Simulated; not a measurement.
Two members of one family (AlEt3 adduct), computed with an electronic-structure code in the gas phase. The two geometries come from different levels. A negative affinity means that the extra electron isn't bound at that geometry and level; within about 0.2 eV of zero the sign isn't settled. Binding counts from free atoms in the multiplicity of their measured ground term, without zero-point energy. Sets without diffuse functions give affinities that are too small. A dash marks a value that wasn't run or was left out as unsound. The structures are stationary points that may keep the symmetry of their start. Remarks come from the PBE and PBE0 runs and from stability tests at other levels; not every state was tested. A HOMO above zero means that the electron is unbound at that level and held by the basis, or that self-interaction error raises the level; the energy of removing that electron tells which. HOMO above LUMO (over both spins in singlets and doublets, within one spin in higher multiplets; at PBE or PBE0), or a gap under 0.15 eV within one spin, warns that the state may not be the lowest or that an electron is smeared out.

First: Al(PH3)Et3 (singlet, charge 0, r2SCAN-D4/def2-SVP geometry).

```tsv
atom	x (Å)	y (Å)	z (Å)
Al1	-0.1970	-0.4624	0.1030
P2	0.7940	1.8745	-0.4131
H3	2.0647	1.9762	-1.0417
H4	1.0376	2.7876	0.6483
H5	0.0903	2.7640	-1.2687
C6	-1.4375	0.0939	1.5557
C7	-2.5176	1.1117	1.1670
H8	-0.8560	0.4725	2.4196
H9	-1.9262	-0.8247	1.9398
H10	-3.1999	1.3643	1.9977
H11	-2.0804	2.0685	0.8221
H12	-3.1457	0.7441	0.3369
C13	1.5050	-1.3624	0.6081
C14	2.2536	-0.7657	1.8071
H15	2.1780	-1.4095	-0.2715
H16	1.2645	-2.4233	0.8223
H17	3.1737	-1.3210	2.0679
H18	2.5634	0.2803	1.6236
H19	1.6245	-0.7469	2.7135
C20	-0.9586	-0.8294	-1.6983
C21	0.0438	-0.8660	-2.8600
H22	-1.7654	-0.1028	-1.9198
H23	-1.4821	-1.8058	-1.6414
H24	-0.4229	-1.1061	-3.8324
H25	0.5593	0.1036	-2.9934
H26	0.8366	-1.6155	-2.6924
```

| level | HOMO (eV) | LUMO (eV) | gap (eV) | vertical EA (eV) | binding per atom (eV) |
| --- | --- | --- | --- | --- | --- |
| PBE-D4/def2-SVP | -5.22 | -0.82 | 4.40 | – | 3.82 |
| PBE-D4/def2-TZVP | -5.33 | -1.11 | 4.22 | -1.17 | 3.80 |
| r2SCAN-D4/def2-TZVP | -5.56 | -0.88 | 4.67 | – | 3.76 |
| PBE0-D4/def2-SVP | -6.48 | 0.06 | 6.55 | – | 3.79 |
| PBE0-D4/def2-TZVP | -6.54 | -0.21 | 6.33 | -1.34 | 3.76 |

Remarks: HOMO above zero (-1 doublet), gap within one spin near zero at PBE or PBE0 (-1 doublet).

Second: Al(CNMe)Et3 (singlet, charge 0, PBE0-D4/def2-SVP geometry).

```xyz
28

Al   -0.3675    0.5198   -0.5916
C     0.5347   -0.7518    0.8598
N     1.0258   -1.4465    1.6499
C     1.6207   -2.2902    2.6060
H     1.5818   -1.8135    3.5961
H     2.6696   -2.4763    2.3346
H     1.0810   -3.2467    2.6436
C     0.4219   -0.2610   -2.2486
C     0.1021   -1.7320   -2.5146
H     1.5176   -0.1057   -2.2441
H     0.0588    0.3527   -3.0961
H     0.5329   -2.1097   -3.4587
H     0.4847   -2.3884   -1.7116
H    -0.9849   -1.9098   -2.5668
C     0.3424    2.2809    0.0201
C     1.8640    2.4255    0.0198
H    -0.0596    2.5124    1.0235
H    -0.1002    3.0511   -0.6406
H     2.2083    3.4265    0.3333
H     2.3469    1.7005    0.6994
H     2.2910    2.2415   -0.9812
C    -2.2891    0.1301   -0.2223
C    -2.7802    0.4591    1.1868
H    -2.5043   -0.9287   -0.4609
H    -2.8800    0.7052   -0.9614
H    -3.8558    0.2577    1.3331
H    -2.2435   -0.1243    1.9561
H    -2.6191    1.5213    1.4362
```

**Question.** Estimate how these quantities change from the first to the second (second minus first).

**Answer.** 
```csv
level,Δ HOMO (eV),Δ LUMO (eV),Δ gap (eV),Δ vertical EA (eV),Δ binding per atom (eV)
PBE-D4/def2-SVP,0.37,-0.91,-1.27,–,0.33
PBE-D4/def2-TZVP,0.37,-0.72,-1.09,0.41,0.32
r2SCAN-D4/def2-TZVP,0.38,-0.78,-1.16,–,0.29
PBE0-D4/def2-SVP,0.39,-0.84,-1.23,–,0.31
PBE0-D4/def2-TZVP,0.39,-0.64,-1.03,0.49,0.30
```

Remarks: HOMO above zero (-1 doublet), gap within one spin near zero at PBE or PBE0 (-1 doublet).

Wall time of the runs: PBE-D4/def2-SVP single point (2 runs, 26 to 28 atoms), 2.5 to 3 s each on 4 to 6 threads; PBE0-D4/def2-SVP single point (2 runs, 26 to 28 atoms), 4.2 to 4.6 s each on 4 to 6 threads; r2SCAN-D4/def2-TZVP single point (3 runs, 26 to 28 atoms), 9 to 56 s each on 4 to 6 threads; PBE-D4/def2-TZVP single point (4 runs, 26 to 28 atoms), 4.9 to 49 s each on 4 to 6 threads; r2SCAN-D4/def2-SVP relaxation (26 atoms), 43 s on 4 threads; PBE0-D4/def2-SVP relaxation (28 atoms), 59 s on 6 threads; PBE0-D4/def2-TZVP single point (8 runs, 26 to 28 atoms), 9.5 s to 6.8 min each on 4 to 6 threads. They ran on Arm Neoverse V2 or Intel Xeon Platinum 8259CL. Launch command of the longest: `dft run in.yaml --threads 6 --pin off --events-out ev --progress --plain --max-ram 7833MiB`. This isn't a like-for-like benchmark. The hosts were shared, and the program was a development build.
